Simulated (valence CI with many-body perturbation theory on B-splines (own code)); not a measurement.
# Level structure of Fl33+

Level of theory: valence CI with perturbative core correlation (CI+MBPT): three valence electrons over a frozen Dirac-Fock core [Xe] 4f14 5d10, a basis of 7 s, 7 p, 7 d, 7 f, 4 g, 2 h functions for each j, with the one-electron correlation potential Σ1, the two-electron term Σ2, the three-electron term Σ3, Breit, model QED; selected CI, second order for the rest, scaled by the run's own slope (own B-spline code, finite nucleus).

The last digits are not significant, and no measured levels were compared; by estimate large intervals hold to a few tenths of a per cent, small ones and those within an open d or f shell to about a per cent. Excitations out of the core, of the other parity, are not computed and may begin above about 169 eV (a cautious bound); beyond it only levels of the ground parity were kept, without lifetimes. The start configuration was taken from a lighter ion of the sequence.

Levels 91 to 135 of 148, with energies above the lowest level, (5f5/2^3) J=9/2. "Leading %" is the weight of the configuration and term that name the level; weights of strongly mixed levels are sums over their largest components and can fall short. In the jj column 3d3/2^4 stands for four electrons in 3d with j = 3/2.

```
No.  Configuration  Term     J  E (cm⁻¹)  Leading %                 Leading jj      g
 91       5f.6s.6p    4F   3/2    797290         49     5f5/2 6s 6p1/2 (100 %)  0.647
 92       5f.6s.6p    2D   5/2    798260         29      5f5/2 6s 6p1/2 (99 %)  1.043
 93         5f2.6p   2P°   3/2    810560         30       5f7/2^2 6p1/2 (99 %)  1.315
 94         5f2.6p   2F°   5/2    814190         39       5f7/2^2 6p1/2 (99 %)  1.087
 95       5f.6s.6p    4D   7/2    850890         38     5f7/2 6s 6p1/2 (100 %)  1.225
 96         5f2.6p   2P°   1/2    860530         76       5f7/2^2 6p1/2 (94 %)  0.661
 97       5f.6s.6p    2G   9/2    878270         40     5f7/2 6s 6p1/2 (100 %)  1.188
 98       5f.6s.6p    2D   5/2    883050         41      5f7/2 6s 6p1/2 (99 %)  1.065
 99       5f.6s.6p    2G   7/2    883750         44      5f7/2 6s 6p1/2 (99 %)  1.061
100         6s2.6p   2P°   1/2    984470         97          6s^2 6p1/2 (97 %)  0.662
101         5f.6p2   2F°   5/2   1248500         41       5f5/2 6p1/2^2 (99 %)  0.852
102         5f.6p2   2F°   7/2   1338000         37       5f7/2 6p1/2^2 (99 %)  1.141
103         5f2.6p   4H°   7/2   1423300         36       5f5/2^2 6p3/2 (99 %)  0.870
104         5f2.6p   2H°   9/2   1425900         33       5f5/2^2 6p3/2 (98 %)  0.919
105         5f2.6p   2I°  11/2   1438500         39       5f5/2^2 6p3/2 (98 %)  0.991
106         5f2.6p   4G°   5/2   1438500         72      5f5/2^2 6p3/2 (100 %)  0.672
107         5f2.6p   4D°   1/2   1442100         65       5f5/2^2 6p3/2 (98 %)  0.273
108         5f2.6p   4F°   3/2   1443300         29       5f5/2^2 6p3/2 (98 %)  0.904
109         5f2.6p   2G°   7/2   1454300         28       5f5/2^2 6p3/2 (97 %)  1.002
110         5f2.6p   4F°   5/2   1458100         32       5f5/2^2 6p3/2 (95 %)  0.971
111         5f2.6p   4D°   3/2   1499500         25       5f5/2^2 6p3/2 (88 %)  1.364
112         5f2.6p   4G°   9/2   1503500         42  5f5/2 5f7/2 6p3/2 (100 %)  1.052
113         5f2.6p   4H°  11/2   1504300         45   5f5/2 5f7/2 6p3/2 (99 %)  1.077
114         5f2.6p   4I°  13/2   1512000         68   5f5/2 5f7/2 6p3/2 (98 %)  1.110
115         5f2.6p   4G°   7/2   1516000         36   5f5/2 5f7/2 6p3/2 (99 %)  1.037
116         5f2.6p   4D°   3/2   1517300         43   5f5/2 5f7/2 6p3/2 (97 %)  1.026
117         5f2.6p   2F°   7/2   1517500         33   5f5/2 5f7/2 6p3/2 (98 %)  1.090
118         5f2.6p   4G°  11/2   1518200         38   5f5/2 5f7/2 6p3/2 (97 %)  1.114
119         5f2.6p   4D°   5/2   1520300         38   5f5/2 5f7/2 6p3/2 (99 %)  1.068
120         5f2.6p   2G°   9/2   1520300         32   5f5/2 5f7/2 6p3/2 (99 %)  1.133
121         5f2.6p   2F°   5/2   1523600         31   5f5/2 5f7/2 6p3/2 (98 %)  1.042
122         5f2.6p   4G°   9/2   1523800         48   5f5/2 5f7/2 6p3/2 (99 %)  1.104
123         5f2.6p   2S°   1/2   1532100         39   5f5/2 5f7/2 6p3/2 (99 %)  1.492
124         5f2.6p   2G°   7/2   1533400         31   5f5/2 5f7/2 6p3/2 (98 %)  1.043
125         5f2.6p   2I°  13/2   1535600         65   5f5/2 5f7/2 6p3/2 (98 %)  1.063
126         5f2.6p   2H°  11/2   1538700         42   5f5/2 5f7/2 6p3/2 (96 %)  1.057
127         5f2.6p   2P°   3/2   1542700         32   5f5/2 5f7/2 6p3/2 (92 %)  1.367
128         5f2.6p   4D°   7/2   1546300         46   5f5/2 5f7/2 6p3/2 (97 %)  1.195
129         5f2.6p   2K°  15/2   1547800         53   5f5/2 5f7/2 6p3/2 (87 %)  1.126
130         5f2.6p   2D°   5/2   1556200         41   5f5/2 5f7/2 6p3/2 (96 %)  1.110
131         5f2.6p   4D°   5/2   1560100         49   5f5/2 5f7/2 6p3/2 (99 %)  1.421
132         5f2.6p   2H°   9/2   1564800         59   5f5/2 5f7/2 6p3/2 (90 %)  0.993
133         5f2.6p   2D°   3/2   1565400         51   5f5/2 5f7/2 6p3/2 (95 %)  1.072
134         5f2.6p   2P°   1/2   1575600         61   5f5/2 5f7/2 6p3/2 (94 %)  0.876
135         5f2.6p   4H°  13/2   1593400         48       5f7/2^2 6p3/2 (97 %)  1.137
```

Where two levels of one J and parity lie close, their mixing, g and order are uncertain.

Time and hardware: the calculation behind this needed 83 s on one thread of Intel Xeon at 2.3 GHz. The host was shared with other jobs, which can slow a run.
